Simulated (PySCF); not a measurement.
Nuclear repulsion and electron count by hand

System: FGa, triplet, at a GFN2-xTB geometry (such geometries of metal compounds can be far from the true shape) (the spin is typed, not shown lowest). Level: PySCF with B3LYP/6-31G*. Sums are taken with unrounded values, so a last digit can differ.

Coordinates (Å):

```
atom        x        y         z
----  -------  -------  --------
Ga1   0.00000  0.00000  -0.43600
F2    0.00000  0.00000   1.50177
```

Q: Work out the nuclear repulsion energy and the numbers of alpha and beta electrons.

A: In atomic units each pair adds Z_i Z_j / r_ij, with r in bohr (1 bohr = 0.529177 Å).
| pair | r (Å) | r (bohr) | Z_i Z_j | term (Eh) |
|---|---|---|---|---|
| Ga1-F2 | 1.9378 | 3.6619 | 279 | 76.1908 |
The sum is 76.1908 Eh; PySCF gives 76.1908 Eh. The atomic numbers add up to 40, so at charge +0 there are 40 electrons; multiplicity 3 means 2 unpaired, so 21 alpha and 19 beta.
